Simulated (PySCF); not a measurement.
The calculation used delta-SCF UKS SCAN, pcX-2 on the ionised atom, pcseg-1 elsewhere, spin-free X2C (PySCF 2.14.0). Geometries: GFN2-xTB; isolated species, one conformer each. Values against the vacuum level.

Question: Rank by computed C 1s binding energy, lowest first.
A. C3 in `[CH:1]#[C:2][CH2:3][C:4](=[O:5])[OH:6]`
B. C1 in `[CH2:1]=[C:2]=[C:3]=[CH:4][C:5]([NH2:6])=[O:7]`
C. C3 in `[CH:1]#[C:2][C:3](=[O:4])[O:5][CH3:6]`
D. C1 in `[CH2:1]=[CH:2][O:3]/[CH:4]=[CH:5]\[C:6]#[N:7]`
E. C7 in `[N:1]#[C:2][C:3]1=[CH:4][CH2:5][O:6][CH2:7]1`
F. C3 in `[O:1]=[C:2]1[CH2:3][CH:4]=[CH:5][O:6]1`

Answer: D (290.45 eV), B (290.76 eV), F (291.81 eV), A (292.30 eV), E (292.86 eV), C (295.34 eV).

From the lowest up, the atoms are bonded to: C (double bond) and 2 H (290.45); C (double bond) and 2 H (290.76); 2 C and 2 H (291.81); 2 C and 2 H (292.30); O, C and 2 H (292.86); O (double bond), O and C (295.34).

Question: Rank by computed O 1s binding energy, lowest first.
A. Oxygen in `c1nccc(O)c1`
B. Oxygen in `N#CC1=CCOC1`
C. O4 in `[CH:1]#[C:2][C:3](=[O:4])[O:5][CH3:6]`
D. Oxygen in `C=C=C=CC(N)=O`
E. O6 in `[CH:1]#[C:2][CH2:3][C:4](=[O:5])[OH:6]`

Answer: D (536.63 eV), C (537.91 eV), B (538.91 eV), A (539.85 eV), E (540.31 eV).

From the lowest up, the atoms are bonded to: C (double bond) (536.63); C (double bond) (537.91); 2 C (538.91); C and H (539.85); C and H (540.31).

Question: Rank by computed N 1s binding energy, lowest first.
A. Nitrogen in `C=C=C=CC(N)=O`
B. Nitrogen in `N#CC1=CCOC1`
C. Nitrogen in `C=CO/C=C\C#N`

Answer: C (404.50 eV), B (404.94 eV), A (405.75 eV).

The highest is bonded to C and 2 H, the lowest to C (triple bond); the range is 1.25 eV.

Run times: 7 timed runs behind this (inputs of 10 to 12 atoms) needed 35 s to 2.5 min of wall time each (median 74 s), on one thread of Arm Neoverse N1 (where recorded). Some hosts were shared, so the times are rough.
